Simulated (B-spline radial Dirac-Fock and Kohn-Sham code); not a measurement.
**Md³⁺: non-radiative channels of the N6 vacancy**

System: the Md³⁺ ion in the configuration [Rn] 5f10 6d2 (not the ground configuration).

Model: independent-particle rates on relativistic LDA orbitals of the hole state (multipoles up to L = 3, Coulomb Auger matrix elements, transition energies from Dirac-Fock). Program: a B-spline atomic structure program. Kinetic energies are configuration averages from the vacuum level; the two-hole energies are estimated from single-hole states.

```
transition  kinetic energy (eV)  width (meV)  share (%)
   N6-O2O5                12.66         24.3        3.1
   N6-O1O6                70.48         61.0        7.8
   N6-O1O7                73.12         14.3        1.8
   N6-O3O4                100.5         43.9        5.6
   N6-O2P1                102.1         6.63        0.9
   N6-O3O5                117.7         30.8        4.0
   N6-O2P2                132.7         3.72        0.5
   N6-O2P3                152.8         5.82        0.7
   N6-O2O6                157.1         57.5        7.4
   N6-O2O7                159.4         11.8        1.5
   N6-O4O4                229.5         3.93        0.5
   N6-O4O5                244.8         10.5        1.4
   N6-O3O6                259.8         87.9       11.3
   N6-O3O7                262.6         4.73        0.6
   N6-O4P2                363.7         2.86        0.4
   N6-O4O6                389.5         78.5       10.1
   N6-O4O7                391.3         8.00        1.0
   N6-O5O6                404.3          118       15.2
   N6-O5O7                407.5         3.00        0.4
   N6-O6P1                491.1         10.9        1.4
   N6-O6P2                521.3         10.2        1.3
   N6-O6P3                541.4         14.2        1.8
   N6-O6O6                547.0         50.8        6.5
   N6-O6O7                549.6         83.4       10.7
```

The listed channels hold 96 % of the non-radiative rate. Summed by principal shells, of 0.778 eV in all: NOO 89.5 %, NOP 10.4 %.

Values without a named source are computed, but for edge energies of neutral atoms, which are taken from tables.
